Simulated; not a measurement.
A set of 12 reactions (silylene extrusion), with CCSD(T)/CBS values in kJ/mol:

```json
{"reaction": "`C[SiH2][TeH]` → `C[SiH]` + H₂Te", "ΔE": "300.4"}
{"reaction": "`CO[SiH2]P` → PH₃ + `CO[SiH]`", "ΔE": "199.9"}
{"reaction": "`CS[SiH](O)S` → `O[SiH]` + `CSS`", "ΔE": "349.1"}
{"reaction": "`OC[SiH2]F` → CH₃OH + `F[SiH]`", "ΔE": "189.4"}
{"reaction": "`C[SiH2]O[SiH2]N` → `CO[SiH2]N` + `[SiH2]`", "ΔE": "445.5"}
{"reaction": "`CO[SiH2]S[SiH2]F` → `CO[SiH2]S` + `F[SiH]`", "ΔE": "276.5"}
{"reaction": "`O[SiH](O)C[SiH2]Cl` → `O[SiH](O)CCl` + `[SiH2]`", "ΔE": "426.7"}
{"reaction": "`C=CC[SiH](F)Cl` → `C=CCCl` + `F[SiH]`", "ΔE": "380.2"}
{"reaction": "`N[SiH2][AlH][SiH2]S` → `N[SiH2][AlH2]` + `[SiH]S`", "ΔE": "189.5"}
{"reaction": "`N[SiH2][AlH][SiH2]S` → `[AlH2][SiH2]S` + `N[SiH]`", "ΔE": "171.0"}
{"reaction": "`C[Si](N)(N)N` → CH₃NH₂ + `N[Si]N`", "ΔE": "279.5"}
{"reaction": "`B[SiH](F)I` → `BI` + `F[SiH]`", "ΔE": "205.7"}
```

Computed with an electronic-structure code on PBE0-D4/def2-TZVP structures; ΔE is electronic, products minus reactants. CCSD(T)/CBS adds triple-zeta CCSD(T) − MP2 to the extrapolated MP2 energy (def2 sets, frozen cores). This one scheme is used for every species. DFT in def2-TZVPP. B3LYP here is the variant with VWN-RPA as its local correlation; programs differ in this. Elements past krypton have def2 core potentials. For I, Te outer-core shells are correlated without core-valence functions, which leaves a few kJ/mol of doubt a bond. Each species was taken in one conformer, which may not be the lowest. Close contacts that the SMILES don't draw, and that count in the energies: S···Al 2.50 Å in `N[SiH2][AlH][SiH2]S`; I···B 2.62 Å in `B[SiH](F)I`.

(1) Give the mean, mean absolute and largest difference (level minus CCSD(T)/CBS, kJ/mol) for: PBE-D4, B3LYP-D4, ωB97X-V, ωB97M-V, PBE, PBE0, B3LYP, HF/def2-TZVPP, MP2/def2-TZVPP, SCS-MP2/def2-TZVPP, CCSD/def2-TZVPP, HF/CBS(def2), MP2/CBS(def2), CCSD/CBS(def2). (An estimate is asked.)

The largest T1 diagnostic in the set is 0.016, for `[SiH]S` (customary mark 0.02).

CCSD(T)/CBS is a level of theory with its own doubt, and the functionals carry their triple-zeta basis error, so these figures describe this set and don't rank the functionals.

Answers

(1) The calculation gave: 
```csv
level,mean,mean absolute,largest
PBE-D4,-1.0,9.5,-20.0
B3LYP-D4,-9.7,9.7,-14.4
ωB97X-V,5.6,5.6,9.7
ωB97M-V,-7.2,7.2,-10.8
PBE,-11.8,14.4,-32.5
PBE0,2.0,5.8,15.3
B3LYP,-27.0,27.0,-34.0
HF/def2-TZVPP,-24.3,24.3,-46.3
MP2/def2-TZVPP,12.9,12.9,19.7
SCS-MP2/def2-TZVPP,-2.8,3.2,-11.2
CCSD/def2-TZVPP,-12.0,12.0,-19.3
HF/CBS(def2),-24.5,24.5,-47.0
MP2/CBS(def2),20.8,20.8,28.4
CCSD/CBS(def2),-4.1,4.1,-7.8
```

Wall times of runs on species here (3 to 14 atoms): PBE-D4/def2-TZVPP single point (31 runs), 0.3 to 3.3 s each on 2 to 4 threads, plus one NVIDIA H100 GPU for 3 of the runs; B97M-V/def2-TZVPP single point (23 runs), 0.65 to 13 s each on 2 to 4 threads; wB97M-V/def2-TZVPP single point (31 runs), 0.85 to 15 s each on 2 to 4 threads, plus one NVIDIA H100 GPU for 3 of the runs; PBE0-D4/def2-TZVP vibrational analysis (23 runs), 0.9 s to 3.9 min each on 2 to 4 threads, plus one NVIDIA H100 GPU for one of the runs. They ran on various AMD EPYC, Arm Neoverse and Intel Xeon processors (where recorded). Some hosts and some GPUs were shared with other jobs. The program was a development build.
